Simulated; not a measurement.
Cost and result for the atomization energy of C3H6GeO, SMILES `CC#C[O][GeH3]` (11 atoms, 10 bonds).

Cartesian coordinates in Å:
```
C 1.646 1.074 1.581
C 0.453 0.547 0.939
C -0.545 0.116 0.425
O -1.630 -0.342 -0.113
Ge -1.477 -1.126 -1.746
H 1.744 0.699 2.603
H 2.548 0.785 1.036
H 1.624 2.167 1.628
H -0.524 -2.315 -1.587
H -2.915 -1.539 -2.061
H -0.925 -0.065 -2.705
```

The species carries charge 0 and has multiplicity 1. Correlated methods include outer-core shells of Ge, which these sets cover unevenly. Scalar relativity is left out up to krypton. The geometry is a stationary point of PBE0-D4/def2-TZVP. Program: an electronic-structure code. All runs use 4 threads of an Arm Neoverse V1 on a shared host. Times are those of one run each, without the atoms' runs, and a repeat can differ threefold. Electronic energies, without spin–orbit coupling; frozen cores. CCSD(T)/CBS adds CCSD(T) − MP2 in def2-TZVPP to the MP2 limit, and its time is that of the two runs behind it. T1 = 0.012. With those shells the extrapolation isn't a true limit. B3LYP takes the VWN-RPA correlation (the form of Gaussian; ORCA's B3LYP/G).

CCSD(T)/CBS is a level of theory with its own doubt, some kJ/mol a heavy atom from the limit and from the frozen cores, so smaller differences don't rank the functionals.

```
                             level  functions  wall time
   PBE-D4/def2-TZVPP (with forces)        256      2.6 s
                PBE0-D4/def2-TZVPP        256      3.3 s
r2SCAN-D4/def2-TZVPP (with forces)        256      5.5 s
 B3LYP-D4/def2-TZVPP (with forces)        256      5.5 s
                 B2PLYP/def2-TZVPP        256      6.5 s
                ωB97X-V/def2-TZVPP        256      8.5 s
  ωB97M-V/def2-TZVPP (with forces)        256       13 s
                    MP2/def2-QZVPP        497       28 s
                CCSD(T)/def2-TZVPP        256    4.4 min
                 CCSD(T)/CBS(def2)          –    4.9 min
```

(1) What atomization energy does each give, and how far from CCSD(T)/CBS? (An estimate is asked.)

Results:

(1) Computed: 
| level | atomization (kJ/mol) | difference from CCSD(T)/CBS | per bond |
| --- | --- | --- | --- |
| PBE-D4/def2-TZVPP (with forces) | 4238.3 | 101.9 | 10.2 |
| PBE0-D4/def2-TZVPP | 4148.3 | 11.9 | 1.2 |
| r2SCAN-D4/def2-TZVPP (with forces) | 4152.1 | 15.7 | 1.6 |
| B3LYP-D4/def2-TZVPP (with forces) | 4132.3 | -4.1 | -0.4 |
| B2PLYP/def2-TZVPP | 4102.4 | -34.0 | -3.4 |
| ωB97X-V/def2-TZVPP | 4144.6 | 8.2 | 0.8 |
| ωB97M-V/def2-TZVPP (with forces) | 4134.8 | -1.6 | -0.2 |
| MP2/def2-QZVPP | 4178.1 | 41.7 | 4.2 |
| CCSD(T)/def2-TZVPP | 4041.7 | -94.7 | -9.5 |
| CCSD(T)/CBS(def2) | 4136.4 | 0.0 | 0.0 |

From PBE to PBE0 (25 % exact exchange), in def2-TZVPP and without D4, the atomization energy moves by −87.0 kJ/mol: exact exchange takes away binding that semilocal exchange gives to molecules. In def2-TZVPP, CCSD(T) changes the Hartree–Fock value by +1083.0 kJ/mol (the triples alone add +71.0 kJ/mol) and MP2 changes it by +1163.7 kJ/mol; breaking electron pairs costs correlation energy, which Hartree–Fock lacks. The D4 term adds +30.6 kJ/mol with B3LYP and +16.1 kJ/mol with PBE0; it sums over pairs of atoms, weighted by their polarisabilities, and B3LYP, whose exchange is more repulsive, gets the larger term.

For some Ge, Se and Sn compounds the MP2-based and the directly extrapolated limit differ by 10 to 25 kJ/mol.
